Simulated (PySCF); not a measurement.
An unknown gives this computed stick spectrum. Level of theory: TDDFT B3LYP/def2-SVPD, vertical, gas phase, core orbitals frozen in the response (PySCF 2.14.0, density-fitted response routines). Geometries: GFN2-xTB, one conformer each.

```
state  E (eV)       f
   S1    3.19  0.0015
   S2    5.62   0.011
   S3    5.98   0.019
   S4    6.16   0.023
   S5    6.23  0.0017
   S6    6.28  0.0011
   S7    6.72   0.017
   S8    6.78  0.0049
```

Triplets computed (Tamm–Dancoff): 2.51, 5.48, 5.64 eV.

Orbital energies (eV): HOMO-3 -9.19, HOMO-2 -8.88, HOMO-1 -8.53, HOMO -6.95, LUMO -2.04, LUMO+1 0.00, LUMO+2 0.68.

Question: Which structure fits? All have the formula C3H7ClO3Si.
A. `CO[Si](Cl)(C=O)OC`
B. `O[Si@H]1OC[C@H](Cl)CO1`
C. `CC(=O)O[Si@@H](Cl)OC`

Answer: A. Its S1, at 3.19 eV, is the lowest among the candidates; the nearest of the others has S1 at 5.70 eV. S1 is HOMO→LUMO (98%). Löwdin shares by element: HOMO oxygen 49% or more, carbon 20% or more, hydrogen 10% or more, silicon 8%; LUMO carbon 42% or more, oxygen 35% or more, silicon 8%, hydrogen 6% or more. At the same level the other candidates give, for their lowest levels:
- `O[Si@H]1OC[C@H](Cl)CO1`: 6.93 eV (f 0.002); 7.29 eV (f 0.009); 7.39 eV (f 0.003); 7.48 eV (f 0.005); 7.63 eV (f 0.015); T1 6.49 eV; HOMO -8.13, LUMO -0.20 eV
- `CO[Si@H](Cl)OC(C)=O`: 5.70 eV (f 0.001); 7.34 eV (f 0.009); 7.39 eV (f 0.021); 7.46 eV (f 0.031); 7.70 eV (f 0.015); T1 5.21 eV; HOMO -7.97, LUMO -0.48 eV

The values belong to the conformer `[CH3:1][O:2][Si:3]([Cl:4])([CH:5]=[O:6])[O:7][CH3:8]`: C1–O2–Si3–Cl4 -62°, O2–Si3–C5–O6 -41°, O2–Si3–O7–C8 64°.

Run times: 3 timed runs behind this (TDDFT B3LYP/def2-SVPD; inputs of 15 atoms) took 89 to 95 s of wall time each, on one thread of Arm Neoverse N1. The hosts were shared with other jobs.
